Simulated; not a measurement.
A set of 12 reactions (ligand exchange), with CCSD(T)/CBS values in kJ/mol:

```tsv
reaction	ΔE
`[OH][In]([SH])[SH]` + HCl → `[SH][In]([SH])[Cl]` + H₂O	-89.9
`[CH3][GeH2][AlH][Cl]` + H–F → `[CH3][GeH2][F]` + `[AlH2][Cl]`	-31.8
`O[SiH](F)[AlH2]` + H₂S → `F[SiH]([AlH2])S` + H₂O	31.8
`[InH2][B]1CN1` + `C=N` → `C=[N][InH2]` + `B1CN1`	13.7
`FBN[CH2][SnH3]` + `O[SiH2][SiH3]` → `[SiH3][SiH2][O][SnH3]` + `CNBF`	-67.2
`C[O][Al]([OH])[CH2]Cl` + H–F → `[OH][Al]([F])[CH2]Cl` + CH₃OH	-51.9
`NCB(N)O` + HCl → `NB(O)Cl` + CH₃NH₂	-79.7
`B[SiH2]F` + `[SiH3]S` → `BS[SiH3]` + `F[SiH3]`	-119.0
`[F][Sn][Cl]` + NH₃ → `[NH2][Sn][F]` + HCl	89.1
`[NH2][AlH][CH2]Cl` + HBr → `[NH2][AlH][Br]` + `CCl`	-172.2
`NBO[SiH3]` + `[NH2][SnH]([OH])[F]` → `[NH2][SnH]([F])[O][SiH3]` + `NBO`	-14.6
`CC(C)CB(Cl)Cl` + `C[SeH]` → `C[Se]B(Cl)Cl` + `CC(C)C`	-65.4
```

Computed with an electronic-structure code on PBE0-D4/def2-TZVP structures; ΔE is electronic, products minus reactants. CBS: MP2 limit from def2 TZ/QZ plus the TZ coupled-cluster correction, frozen cores. This one scheme is used for every species. Functionals use def2-TZVPP. B3LYP here is the variant with VWN-RPA as its local correlation; programs differ in this. def2 core potentials past Kr. For Br, Ge, In, Se, Sn outer-core shells are correlated without core-valence functions, which leaves a few kJ/mol of doubt a bond. Scalar relativity is left out up to krypton. One conformer a species, not always the lowest. Close contacts that the SMILES don't draw, and that count in the energies: S···Al 2.53 Å in `F[SiH]([AlH2])S`; Cl···Al 2.59 Å in `[OH][Al]([F])[CH2]Cl`; Cl···Al 2.70 Å in `[NH2][AlH][CH2]Cl`.

Problem. Give the mean, mean absolute and largest difference (level minus CCSD(T)/CBS, kJ/mol) for: PBE-D4, r2SCAN-D4, PBE0-D4, B3LYP-D4, ωB97X-V, ωB97M-V, B2PLYP, r2SCAN, PBE0, HF/def2-TZVPP, MP2/def2-TZVPP, CCSD/def2-TZVPP, HF/def2-QZVPP, MP2/CBS(def2). (An estimate is asked.)

Solution. The program gave:
```csv
level,mean,mean absolute,largest
PBE-D4,1.6,6.1,-22.0
r2SCAN-D4,-2.0,3.4,-11.3
PBE0-D4,0.9,4.5,-14.2
B3LYP-D4,0.0,2.9,-8.9
ωB97X-V,0.0,3.7,-15.6
ωB97M-V,-0.2,3.1,-11.9
B2PLYP,-1.6,4.3,-15.0
r2SCAN,-2.3,3.7,-10.4
PBE0,0.4,4.3,-10.1
HF/def2-TZVPP,-4.5,17.1,43.6
MP2/def2-TZVPP,-1.9,3.1,-10.5
CCSD/def2-TZVPP,1.2,3.4,12.0
HF/def2-QZVPP,-4.9,17.8,44.9
MP2/CBS(def2),-2.8,3.7,-9.9
```

The largest T1 diagnostic in the set is 0.017, for `[NH2][Sn][F]` (customary mark 0.02).

CCSD(T)/CBS is a level of theory with its own doubt, and the functionals carry their triple-zeta basis error, so these figures describe this set and don't rank the functionals.

Wall-clock times of runs on species here (2 to 16 atoms): PBE-D4/def2-TZVPP single point (44 runs), 0.2 to 5.5 s each on 2 to 4 threads, plus one NVIDIA H100 GPU for 2 of the runs; B97M-V/def2-TZVPP single point (39 runs), 0.45 to 14 s each on 2 to 4 threads, plus one NVIDIA H100 GPU for one of the runs; CCSD(T)/def2-QZVPP single point (15 runs), 0.75 s to 8.6 min each on 2 to 4 threads, plus one NVIDIA H100 GPU for 3 of the runs; PBE0-D4/def2-TZVP vibrational analysis (39 runs), 0.8 s to 4 min each on 2 to 4 threads, plus one NVIDIA H100 GPU for one of the runs. They ran on various AMD EPYC, Arm Neoverse and Intel Xeon processors (where recorded). Some hosts and some GPUs were shared, so the times are rough. The program was a development build.
